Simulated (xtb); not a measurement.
Someone meant to run GFN2-xTB with ALPB(water) in xtb 6.7.1 on MoO3, charge -1, doublet, geometry from GFN2-xTB (such geometries of metal compounds can be far from the true shape) (the multiplicity is a formal guess).

Here is a job for xtb.
```
$ xtb mol.xyz --gfn 2 --uhf 1 --alpb water --json

# file mol.xyz
4

Mo    -0.00000000    -0.00000000    -0.00000000
O     -1.13954781    -1.20572993    -0.10136028
O     -0.10289809     1.32660944    -0.99606585
O      1.24244590    -0.12087951     1.09742613

# file .CHRG
0
```

What the program printed (banner, timings and long lists left out):

```
   ID    Z sym.   atoms
    1   42 Mo     1
    2    8 O      2-4

           -------------------------------------------------
          |                Calculation Setup                |
           -------------------------------------------------

           -------------------------------------------------
          |                 G F N 2 - x T B                 |
           -------------------------------------------------

      * Solvation model:               ALPB
        Solvent                        water
        Parameter file                 internal GFN2-xTB/ALPB
        Dielectric constant                8.0200E+01
        Reference state                gsolv [1 M gas/solution]
        Free energy shift                  1.0808E-03 Eh       6.7819E-01 kcal/mol
        Temperature                        2.9815E+02 K
        Density                            1.0000E+00 kg/L
        Solvent mass                       1.8000E+01 g/mol
        Interaction kernel             P16
        Born radius scaling (c1)           1.4744E+00
        Born radii integrator          GBOBC
        Born offset                        0.0000E+00 a0       0.0000E+00 AA
        H-bond correction              true
        Ion screening                  false
        Surface tension                    1.0000E-05 Eh       1.5569E+01 dyn/cm
        Grid points                               230 per atom

          ...................................................
          :                      SETUP                      :
          :.................................................:
          :  # basis functions                  22          :
          :  # atomic orbitals                  21          :
          :  # shells                            9          :
          :  # electrons                        24          :
          :  max. iterations                   250          :
          :  Hamiltonian                  GFN2-xTB          :
          :  restarted?                      false          :
          :  GBSA solvation                   true          :
          :  PC potential                    false          :
          :  electronic temp.          300.0000000     K    :
          :  accuracy                    1.0000000          :
          :  -> integral cutoff          0.2500000E+02      :
          :  -> integral neglect         0.1000000E-07      :
          :  -> SCF convergence          0.1000000E-05 Eh   :
[...]
         :: total energy             -14.205553330925 Eh    ::
[...]
        18                         -0.1635370              -4.4501
        19                          0.0546750               1.4878
        20                          0.1963722               5.3436
        21                          0.1963727               5.3436
      -------------------------------------------------------------
                  HL-Gap            0.0028925 Eh            0.0787 eV
             Fermi-level           -0.4974998 Eh          -13.5377 eV

     #   Z          covCN         q      C6AA      α(0)
     1  42 Mo       2.413     1.285   326.615    43.482
     2   8 O        0.804    -0.428    22.283     6.328
     3   8 O        0.804    -0.428    22.283     6.328
     4   8 O        0.804    -0.428    22.283     6.328

 Mol. C6AA /au·bohr⁶  :        987.357545
 Mol. C8AA /au·bohr⁸  :      63839.875755
 Mol. α(0) /au        :         62.464725

Wiberg/Mayer (AO) data.
largest (>0.10) Wiberg bond orders for each atom

 ---------------------------------------------------------------------------
     #   Z sym  total        # sym  WBO       # sym  WBO       # sym  WBO
 ---------------------------------------------------------------------------
     1  42 Mo   6.115 --     3 O    2.038     4 O    2.038     2 O    2.038
     2   8 O    2.179 --     1 Mo   2.038
     3   8 O    2.179 --     1 Mo   2.038
     4   8 O    2.179 --     1 Mo   2.038
 ---------------------------------------------------------------------------

Topologies differ in total number of bonds
Writing topology from bond orders to xtbtopo.mol

molecular dipole:
                 x           y           z       tot (Debye)
 q only:        0.000       0.000      -0.000
   full:        0.000       0.000      -0.000       0.000
molecular quadrupole (traceless):
                xx          xy          yy          xz          yz          zz
 q only:       -0.207      -2.496      -1.069      -3.630       3.057       1.276
  q+dip:       -0.197      -2.380      -1.019      -3.462       2.915       1.217
   full:       -0.228      -2.749      -1.177      -3.999       3.367       1.405

           -------------------------------------------------
          | TOTAL ENERGY              -14.205553330925 Eh   |
          | GRADIENT NORM               0.014848550405 Eh/α |
          | HOMO-LUMO GAP               0.078709367415 eV   |
           -------------------------------------------------

normal termination of xtb
```

Task: What went wrong, and how is it mended?

Result: A .CHRG file left from another job sets the charge, as no --chrg was typed. The run ends without an error, but with the wrong result: -14.20555 Eh against -14.64141 Eh for the correct input (273.5 kcal/mol). Signs: gap 0.08 eV in place of 3.63 eV; gradient norm 0.015 Eh/bohr in place of 0.004 Eh/bohr. Mend: delete the file or type --chrg.
```diff
-$ xtb mol.xyz --gfn 2 --uhf 1 --alpb water --json
+$ xtb mol.xyz --gfn 2 --chrg -1 --uhf 1 --alpb water --json
-# file .CHRG
-0
-
```
